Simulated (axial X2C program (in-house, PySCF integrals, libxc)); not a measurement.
BkCN: a free-ion multiplet in an axial field

Calculated with an in-house all-electron X2C program for linear molecules (integrals from PySCF): two-component X2C with atomic mean-field Coulomb and Gaunt terms, basis Bk dyall-v3z, C dyall-v3z, N dyall-av3z (cores contracted in-house). Orbitals come from Hartree–Fock averaged over the configuration Bk f8 s2; CI then distributes these electrons over the f, s shells of Bk.

Bk–C–N held linear, bonds 2.445 and 1.160 Å (the second held).

Problem. Which level do Hund's rules give for f8, how many Ω levels does it split into, and what is its Landé factor?

Solution. S = 3, L = 3, J = 6 (7F6). It gives Ω = 0 to 6, 7 levels. gJ = 3/2 + [S(S+1) − L(L+1)]/[2J(J+1)] = 1.500, so g∥ = 2gJΩ.

The computed levels compare thus:

```json
{"Ω": "6", "energy (cm⁻¹)": "0", "g∥ computed": "17.60", "2gJΩ": "18.00"}
{"Ω": "5", "energy (cm⁻¹)": "151", "g∥ computed": "14.60", "2gJΩ": "15.00"}
{"Ω": "4", "energy (cm⁻¹)": "336", "g∥ computed": "11.58", "2gJΩ": "12.00"}
{"Ω": "3", "energy (cm⁻¹)": "543", "g∥ computed": "8.56", "2gJΩ": "9.00"}
{"Ω": "2", "energy (cm⁻¹)": "744", "g∥ computed": "5.58", "2gJΩ": "6.00"}
{"Ω": "1", "energy (cm⁻¹)": "894", "g∥ computed": "2.74", "2gJΩ": "3.00"}
{"Ω": "0", "energy (cm⁻¹)": "951", "g∥ computed": "0.00", "2gJΩ": "0.00"}
```

The 7 lowest levels are just these Ω; they span 951 cm⁻¹, the lowest has Ω = 6, and the next level lies at 4541 cm⁻¹. Departures of g∥ from 2gJΩ come from intermediate coupling and from mixing with the higher-lying level J − 1 of the term. The computed g∥ is the magnitude of 2⟨Lz + ge Sz⟩.

There is no dynamic correlation: spin–orbit spacings and, for f shells, spacings inside one term are the most reliable numbers, splittings between terms come out too wide, and energies between configurations are not reliable, so the lowest level need not be the ground state of the molecule. At most 4 roots were kept for each Ω > 0 (twice that for Ω = 0) within 2.2 eV of the lowest, so higher up levels can be missing between those listed; levels with Ω > 0 are doubly degenerate and listed once, Ω = 0 levels singly. The molecule was held linear; bending was not examined.

The calculation behind this (3 atoms in its input) took 5.5 s on one thread of Arm Neoverse V2. The host was shared with other jobs, which can slow a run.
